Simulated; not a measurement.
Fe, configuration [Ar] 3d6 4s2.

All-electron calculation, scalar-relativistic Kohn-Sham, r2SCAN, spin-polarised, spherical densities, finite nucleus; open shells are filled with parallel spins first; meta-GGA in the generalised Kohn-Sham scheme; Fermi nuclear charge, rms radius 3.7377 fm. Program: a radial shooting solver on a logarithmic mesh with Libxc functionals.

Energy parts (Ry):
part                       energy
total                 -2545.62357
kinetic                2576.14244
electron-nucleus      -6087.29941
Hartree                1077.40943
exchange-correlation   -111.87602

Orbitals (lengths in bohr, moments of r in powers of bohr; <r^-3> diverges for s and p1/2; r(90%) holds 90 % of the orbital's charge):
orbital,occ.,eigenvalue (Ry),<1/r>,<r^-3>,r(90%)
1s down,1,-516.1614,25.97,-,0.104
1s up,1,-516.1600,25.97,-,0.104
2s up,1,-60.96111,5.571,-,0.413
2s down,1,-60.78221,5.582,-,0.412
2p up,3,-51.81623,5.451,480.4,0.386
2p down,3,-51.68017,5.461,482.3,0.385
3s up,1,-7.30825,1.748,-,1.21
3s down,1,-6.89909,1.737,-,1.22
3p up,3,-4.71092,1.605,59.70,1.32
3p down,3,-4.30437,1.592,58.47,1.33
3d up,5,-0.69700,1.229,5.029,1.92
4s up,1,-0.43072,0.4509,-,4.39
4s down,1,-0.37113,0.4060,-,4.82
3d down,1,-0.33082,1.148,4.496,2.28
4p up,0,-0.08244,0.3411,2.468,5.71
4p down,0,-0.07377,0.3030,1.693,6.34

The highest occupied level is 3d down at -4.501 eV. For comparison, the ionisation energy in NIST's Atomic Spectra Database is 7.902 eV (measured). In exact Kohn-Sham theory the highest level is minus the ionisation energy, but local and semilocal functionals leave it too shallow, through self-interaction and a potential that decays too fast; potentials with the right tail come closer. Summed over all electrons, <r^2> = 38.84 bohr^2, which gives a Langevin (diamagnetic) susceptibility term of -30.8 x 10^-6 cm^3/mol. The density falls to 0.001 e/bohr^3 at r = 4.49 bohr. The spin density at the nucleus is 0.770 e/bohr^3 (1s 0.050, 2s -2.566, 3s 1.547, 4s 1.739). Spin moment in Bohr magnetons: 4.

The calculation behind this took 0.27 s of wall time on one thread (processor not recorded).
